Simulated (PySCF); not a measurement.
These compounds are isomers of formula C$_{7}$H$_{8}$N$_{2}$.

A. SMILES C#Cc1ncn(C)c1C
B. SMILES C#Cc1c(C)cnn1C
C. `CCC/C(C#N)=C\C#N`
D. `InChI=1S/C7H8N2/c8-5-6-2-1-3-7(9)4-6/h1-5,8H,9H2/b8-5-`

Spectrum 1. 1H NMR (500 MHz, computed): δ 7.36 (s, 1H), 4.04 (s, 3H), 3.45 (s, 1H), 2.37 (s, 3H). 13C{1H} NMR (computed): δ 141.3 (CH), 131.6 (C), 126.0 (C), 97.8 (CH), 77.8 (C), 39.2 (CH3), 11.4 (CH3).

Spectrum 2. 1H NMR (500 MHz, computed): δ 5.88 (s, 1H), 2.58 (t, 2H), 1.63 (m, 2H), 1.20 (t, 3H). 13C{1H} NMR (computed): δ 147.6 (C), 123.1 (C), 119.8 (C), 118.2 (CH), 42.2 (CH2), 29.0 (CH2), 17.0 (CH3).

Spectrum 3. 1H NMR (500 MHz, computed): δ 6.98 (s, 1H), 3.58 (s, 3H), 2.75 (s, 1H), 2.44 (s, 3H). 13C{1H} NMR (computed): δ 139.5 (C), 138.6 (CH), 128.0 (C), 87.0 (CH), 82.8 (C), 32.5 (CH3), 11.5 (CH3).

Spectrum 4. 1H NMR (500 MHz, computed): δ 11.66 (br s, 1H), 8.30 (s, 1H), 7.54 (m, 1H), 7.15 (d, 1H), 6.76 (d, 1H), 6.63 (s, 1H), 3.54 (br s, 2H). 13C{1H} NMR (computed): δ 171.8 (CH), 153.2 (C), 139.1 (C), 135.4 (CH), 119.7 (CH), 119.2 (CH), 115.6 (CH).

PySCF calculation with geometry: GFN2-xTB and σ from GIAO-PBE0/pcSseg-1; fast rotation and ring inversion assumed for equivalent nuclei, isolated molecule, relativity neglected, one computed conformer.

References, each an isolated molecule treated in the same way: 1H, 13C vs TMS. Where no couplings were computed, multiplicities follow the n + 1 count of equivalent neighbours, and m marks all less simple cases (inequivalent or close neighbours, rings, F or P nearby). Shifts are as computed. Against solution values, carbons near 30 ppm lie about +3 ppm off and those near 130 ppm about +5 ppm. Of 1211 compounds with measured shifts, 218 miss one by over three times the rms of a fit or turn the order of signals round; such compounds aren't used in these exercises. OH and NH positions are gas-phase values without hydrogen bonding to other molecules.

Q: Which spectrum belongs to which compound?

A: 1–B, 2–C, 3–A, 4–D.

- Spectrum 1 (B): 7 13C signals; δC 141.3 is an aromatic CH next to a ring nitrogen; δC 97.8 is a terminal alkyne carbon.
- Spectrum 2 (C): 7 13C signals; δC 147.6 is a fully substituted alkene carbon; δC 123.1 is a nitrile carbon.
- Spectrum 3 (A): 7 13C signals; δC 87.0 is a terminal alkyne carbon; δC 82.8 is an alkyne carbon.
- Spectrum 4 (D): 7 13C signals; δC 153.2 is an aromatic carbon bearing nitrogen; δC 135.4 is an aromatic CH.

Run times: 4 timed runs behind this (PBE0/pcSseg-1 NMR shielding; inputs of 17 atoms) took 29 to 33 s of wall time each, on one thread of various Arm Neoverse and Intel Xeon processors (where recorded). Some hosts were shared with other jobs.
